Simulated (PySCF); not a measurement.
Constitutional and geometric isomers with formula C3H8Si. Isolated molecules, 0 K electronic values unless said otherwise. One relaxed conformer stands for each flexible species; it need not be the lowest. Strings in code marks are SMILES.

Method: PBE0-D3(BJ)/def2-TZVP run with PySCF. All candidates: neutral, multiplicity 1. Delta-SCF ions had no search for a lower state. Excitations are Tamm–Dancoff values on a coarser integration grid. The basis has no diffuse functions, so Rydberg states are missing or too high.

| Quantity | Result |
|---|---|
| brightest of the four lowest singlets (TDA) | 6.32 eV |
| HOMO–LUMO gap | 7.01 eV |
| vertical ionisation energy (Delta-SCF) | 8.73 eV |

Identify which member has these values.
(A) `CCC=[SiH2]` (C–C–C–Si torsion 119°)
(B) `C[C@@H]1C[SiH2]1`
(C) `C=[Si](C)C`
(D) `C=[SiH]CC` (C–Si–C–C torsion 0°)

B, `C[C@@H]1C[SiH2]1`. The others give `CCC=[SiH2]` (C–C–C–Si torsion 119°): 5.26 eV, 5.13 eV, 8.11 eV; `C=[SiH]CC` (C–Si–C–C torsion 0°): 5.70 eV, 5.60 eV, 8.17 eV; `C=[Si](C)C`: 5.87 eV, 5.81 eV, 7.83 eV
